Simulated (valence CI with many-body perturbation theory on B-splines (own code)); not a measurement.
**Sg IV: electric-dipole lines**

Level of theory: relativistic CI+MBPT: three valence electrons over a frozen Dirac-Fock core [Rn] 5f14, a basis of 9 s, 9 p, 10 d, 8 f, 5 g, 3 h, 1 i functions for each j, with the one-electron correlation potential Σ1 (screened to all orders), the two-electron term Σ2, the three-electron term Σ3, Breit, model QED; selected single and double excitations, second order for the rest, scaled by the run's own slope (own B-spline code, finite nucleus).

No measured spectrum was set against this ion. As an estimate, terms of the open shell hold to 2 to 4 % of their energy, and close levels can change places; different configurations can be misplaced against each other by 1,000 to 8,000 cm⁻¹. Core correlation moves these levels by up to 16000 cm⁻¹, and in measured spectra 5 to 20 % of such shifts remained as error; rates that hang on mixing are uncertain with them.

Lines 1 to 50 of 231 in falling wavelength, among levels below 100595 cm⁻¹, chosen from the strongest by gf and those to the six lowest levels. Wavelengths and rates use the calculated energies, so an error of 2000 cm⁻¹ moves a line at 2582 Å by 5.2 % and its rate by three times that or more. Electric multipoles are in the length gauge, E1 and E2 with the static RPA response of the core. Weak lines are less certain than strong ones. Lines between different terms over intervals too small for the method are left out, as are lines whose strength nearly cancels. The highest levels of a list are the least certain.

Levels are named by their leading jj configuration (3d3/2^4 stands for four electrons in 3d with j = 3/2), which in mixed levels can hold well under half, so a name can repeat and another be missing. Letters in brackets count levels of one name in rising energy.

```tsv
λ vac (Å)	Upper	Lower	A (s⁻¹)	S (a.u.) with core polarisation	S without
2582	(6d3/2 6d5/2 7p1/2) J=3/2 [b]	(6d3/2 6d5/2 7s) J=1/2	1.41e+07	4.80e-01	6.34e-01
2374	(6d3/2 6d5/2 7p1/2) J=9/2	(6d3/2 6d5/2^2) J=7/2 [b]	1.14e+07	7.51e-01	1.01e+00
2166	(6d3/2^2 7p1/2) J=5/2	(6d3/2^2 6d5/2) J=3/2	6.65e+04	2.00e-03	3.06e-03
2142	(6d3/2 6d5/2 7p1/2) J=7/2 [b]	(6d3/2 6d5/2^2) J=5/2 [b]	2.13e+07	8.26e-01	1.13e+00
2082	(6d3/2 6d5/2 7p1/2) J=7/2 [a]	(6d3/2 6d5/2^2) J=5/2 [a]	1.02e+07	3.65e-01	4.90e-01
2064	(6d3/2^2 7p1/2) J=5/2	(6d3/2^2 6d5/2) J=5/2	6.39e+06	1.66e-01	2.21e-01
2058	(6d5/2^2 7p1/2) J=9/2	(6d5/2^2 7s) J=7/2	6.11e+07	2.63e+00	3.55e+00
2054	(6d3/2 6d5/2 7p1/2) J=3/2 [b]	(6d3/2 6d5/2^2) J=5/2 [b]	3.20e+07	5.48e-01	7.59e-01
2002	(6d3/2 6d5/2 7p1/2) J=7/2 [a]	(6d3/2 6d5/2 7s) J=5/2 [b]	4.19e+07	1.33e+00	1.80e+00
1966	(6d3/2^2 7p3/2) J=7/2 [a]	(6d5/2^3) J=9/2	1.30e+07	3.91e-01	5.32e-01
1955	(6d3/2^2 7p1/2) J=3/2	(6d3/2^2 6d5/2) J=1/2	3.53e+06	5.20e-02	7.08e-02
1947	(6d3/2^2 7p1/2) J=5/2	(6d3/2^2 7s) J=5/2	9.04e+07	1.98e+00	2.64e+00
1946	(6d3/2^2 7p1/2) J=1/2	(6d3/2^2 7s) J=1/2	6.57e+07	4.78e-01	6.44e-01
1931	(6d3/2^2 7p1/2) J=3/2	(6d3/2^2 6d5/2) J=3/2	1.25e+07	1.78e-01	2.39e-01
1910	(6d5/2^2 7p1/2) J=9/2	(6d5/2^3) J=9/2	5.97e+07	2.05e+00	2.81e+00
1902	(6d3/2^2 7p3/2) J=5/2 [a]	(6d3/2 6d5/2^2) J=5/2 [c]	2.24e+07	4.58e-01	6.24e-01
1890	(6d3/2 7s 7p1/2) J=3/2 [b]	(6d3/2 6d5/2^2) J=3/2 [a]	3.36e+07	4.47e-01	6.00e-01
1880	(6d3/2^2 7p3/2) J=7/2 [b]	(6d5/2^3) J=9/2	3.02e+07	7.91e-01	1.10e+00
1874	(6d3/2 6d5/2 7p1/2) J=9/2	(6d3/2 6d5/2 7s) J=7/2 [b]	1.29e+08	4.19e+00	5.64e+00
1871	(6d3/2^2 7p1/2) J=5/2	(6d3/2^2 7s) J=3/2	1.66e+08	3.22e+00	4.35e+00
1849	(6d3/2^2 7p1/2) J=3/2	(6d3/2^2 6d5/2) J=5/2	2.26e+07	2.82e-01	3.74e-01
1838	(6d3/2 6d5/2 7p1/2) J=3/2 [a]	(6d3/2 6d5/2 7s) J=5/2 [b]	8.25e+07	1.01e+00	1.34e+00
1837	(6d3/2 6d5/2 7p1/2) J=7/2 [b]	(6d3/2 6d5/2 7s) J=7/2 [b]	6.79e+07	1.66e+00	2.23e+00
1830	(6d3/2^2 7p3/2) J=7/2 [a]	(6d3/2 6d5/2^2) J=7/2 [b]	4.16e+07	1.01e+00	1.40e+00
1818	(6d3/2 6d5/2 7p1/2) J=5/2 [c]	(6d3/2 6d5/2^2) J=3/2 [a]	4.29e+07	7.62e-01	1.02e+00
1814	(6d3/2 6d5/2 7p1/2) J=5/2 [a]	(6d3/2 7s^2) J=3/2	6.18e+07	1.09e+00	1.50e+00
1809	(6d3/2 6d5/2 7p1/2) J=5/2 [a]	(6d3/2 6d5/2 7s) J=5/2 [a]	4.63e+07	8.11e-01	1.07e+00
1799	(6d3/2^2 7p3/2) J=5/2 [a]	(6d5/2^2 7s) J=3/2	2.05e+07	3.53e-01	4.79e-01
1799	(6d3/2 6d5/2 7p1/2) J=7/2 [a]	(6d3/2 6d5/2 7s) J=5/2 [a]	1.01e+08	2.33e+00	3.15e+00
1797	(6d5/2 7s 7p1/2) J=7/2	(6d3/2 6d5/2^2) J=5/2 [b]	5.38e+07	1.23e+00	1.69e+00
1788	(6d3/2^2 7p3/2) J=7/2 [b]	(6d3/2 6d5/2^2) J=5/2 [c]	2.94e+07	6.63e-01	8.29e-01
1782	(6d5/2^2 7p1/2) J=9/2	(6d3/2 6d5/2^2) J=7/2 [b]	1.05e+08	2.94e+00	3.94e+00
1769	(6d3/2 6d5/2 7p1/2) J=5/2 [b]	(6d3/2 7s^2) J=3/2	4.17e+07	6.83e-01	9.44e-01
1764	(6d3/2 6d5/2 7p1/2) J=5/2 [b]	(6d3/2 6d5/2 7s) J=5/2 [a]	9.27e+07	1.51e+00	2.05e+00
1756	(6d3/2 6d5/2 7p1/2) J=5/2 [c]	(6d3/2 6d5/2^2) J=5/2 [a]	2.82e+07	4.53e-01	5.97e-01
1755	(6d3/2^2 7p3/2) J=7/2 [b]	(6d3/2 6d5/2^2) J=7/2 [b]	7.18e+07	1.53e+00	2.05e+00
1755	(6d3/2^2 7p1/2) J=3/2	(6d3/2^2 7s) J=5/2	1.40e+08	1.49e+00	1.98e+00
1754	(6d3/2 6d5/2 7p1/2) J=7/2 [b]	(6d3/2 6d5/2^2) J=5/2 [a]	1.08e+08	2.31e+00	3.13e+00
1751	(6d3/2^2 7p3/2) J=5/2 [a]	(6d3/2 6d5/2^2) J=5/2 [b]	2.96e+07	4.72e-01	6.58e-01
1748	(6d3/2^2 7p3/2) J=5/2 [b]	(6d5/2^2 7s) J=3/2	4.22e+07	6.67e-01	8.60e-01
1742	(6d3/2 6d5/2 7p1/2) J=1/2	(6d3/2 6d5/2 7s) J=3/2	3.04e+08	1.58e+00	2.15e+00
1740	(6d3/2 6d5/2 7p1/2) J=5/2 [a]	(6d3/2 6d5/2 7s) J=7/2 [a]	4.75e+07	7.41e-01	1.01e+00
1739	(6d5/2 7s 7p1/2) J=7/2	(6d5/2^2 7s) J=9/2	1.85e+07	3.84e-01	4.87e-01
1731	(6d3/2 6d5/2 7p1/2) J=7/2 [a]	(6d3/2 6d5/2 7s) J=7/2 [a]	1.85e+08	3.78e+00	5.09e+00
1720	(6d5/2 7s 7p1/2) J=5/2	(6d5/2^2 7s) J=5/2 [a]	2.15e+07	3.24e-01	4.54e-01
1718	(6d3/2^2 7p1/2) J=1/2	(6d3/2^2 6d5/2) J=1/2	2.76e+07	1.38e-01	1.84e-01
1716	(6d3/2 6d5/2 7p1/2) J=5/2 [c]	(6d3/2 6d5/2 7s) J=3/2	9.05e+07	1.35e+00	1.87e+00
1702	(6d3/2 6d5/2 7p1/2) J=9/2	(6d3/2 6d5/2 7s) J=9/2	1.89e+08	4.61e+00	6.22e+00
1702	(6d3/2^2 7p1/2) J=5/2	(6d3/2^3) J=3/2	2.48e+08	3.62e+00	4.93e+00
1700	(6d3/2^2 7p1/2) J=1/2	(6d3/2^2 6d5/2) J=3/2	1.16e+06	5.62e-03	7.95e-03
```

The run behind this took 3 min of wall time on one thread of Intel Xeon at 2.3 GHz. The host was shared with other jobs, which can slow a run.
